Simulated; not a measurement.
Cost and result for the atomization energy of CH₄FOSb (`O[CH](F)[SbH2]`) (8 atoms, 7 bonds).

Charge 0, multiplicity 1. Correlated methods include outer-core shells of Sb, which these sets cover unevenly. Sb takes the def2 core potential. The structure was optimised at the PBE0-D4/def2-TZVP level. It is one conformer, not always the lowest. Program: an electronic-structure code. All runs use 4 threads of a server CPU on a shared host. Times are those of one run each, without the atoms' runs, and a repeat can differ threefold. Electronic energies, without spin–orbit coupling; frozen cores. CCSD(T)/CBS adds CCSD(T) − MP2 in def2-TZVPP to the MP2 limit, and its time is that of the two runs behind it. T1 = 0.014. With those shells the extrapolation isn't a true limit. B3LYP takes the VWN-RPA correlation (the form of Gaussian; ORCA's B3LYP/G).

CCSD(T)/CBS is a level of theory with its own doubt, some kJ/mol a heavy atom from the limit and from the frozen cores, so smaller differences don't rank the functionals.

```
                             level  functions  wall time
              revPBE-D4/def2-TZVPP        199      1.4 s
                BLYP-D4/def2-TZVPP        199      1.4 s
   PBE-D4/def2-TZVPP (with forces)        199      1.8 s
               BHLYP-D4/def2-TZVPP        199      1.9 s
                PBE0-D4/def2-TZVPP        199      1.9 s
 B3LYP-D4/def2-TZVPP (with forces)        199      2.8 s
r2SCAN-D4/def2-TZVPP (with forces)        199      3.4 s
             r2SCANh-D4/def2-TZVPP        199      3.4 s
               PBE-QIDH/def2-TZVPP        199      3.7 s
                  CCSD(T)/def2-SVP         88      3.9 s
                    MP2/def2-QZVPP        373       12 s
                CCSD(T)/def2-TZVPP        199       94 s
                 CCSD(T)/CBS(def2)          –      110 s
```

What atomization energy does each give, and how far from CCSD(T)/CBS? (Estimate.)

The calculation gave: 
```
                             level  atomization (kcal/mol)  difference from CCSD(T)/CBS  per bond
              revPBE-D4/def2-TZVPP                   602.5                         -2.4      -0.3
                BLYP-D4/def2-TZVPP                   611.5                          6.6       0.9
   PBE-D4/def2-TZVPP (with forces)                   622.8                         17.9       2.6
               BHLYP-D4/def2-TZVPP                   573.8                        -31.1      -4.4
                PBE0-D4/def2-TZVPP                   600.2                         -4.7      -0.7
 B3LYP-D4/def2-TZVPP (with forces)                   604.4                         -0.5      -0.1
r2SCAN-D4/def2-TZVPP (with forces)                   603.2                         -1.7      -0.2
             r2SCANh-D4/def2-TZVPP                   595.8                         -9.1      -1.3
               PBE-QIDH/def2-TZVPP                   589.6                        -15.3      -2.2
                  CCSD(T)/def2-SVP                   554.2                        -50.7      -7.2
                    MP2/def2-QZVPP                   603.6                         -1.3      -0.2
                CCSD(T)/def2-TZVPP                   584.4                        -20.5      -2.9
                 CCSD(T)/CBS(def2)                   604.9                          0.0       0.0
```

From r2SCAN to r2SCAN0 (25 % exact exchange), in def2-TZVPP and without D4, the atomization energy moves by −18.2 kcal/mol: exact exchange takes away binding that semilocal exchange gives to molecules. Leaving LDA and LC-ωPBE aside and taking each functional with its dispersion term where it has one, the values spread over 49.0 kcal/mol, from BHLYP-D4 to PBE-D4. LDA lies +103.1 kcal/mol from PBE without D4, its usual overbinding. The D4 term adds +5.9 kcal/mol with B3LYP and +3.0 kcal/mol with PBE0; it sums over pairs of atoms, weighted by their polarisabilities, and B3LYP, whose exchange is more repulsive, gets the larger term.

Wall-clock times of runs on species here (8 atoms): PBE0-D4/def2-SVP single point, 0.95 s; LC-wPBE/def2-TZVPP single point, 1.8 s; PBE0-D4/def2-TZVPP single point, 1.9 s; r2SCANh-D4/def2-TZVPP single point, 3.4 s; MP2/def2-QZVPP single point, 12 s; CCSD(T)/def2-TZVPP single point, 94 s. They ran on 4 threads (processor not recorded). The program was a development build.
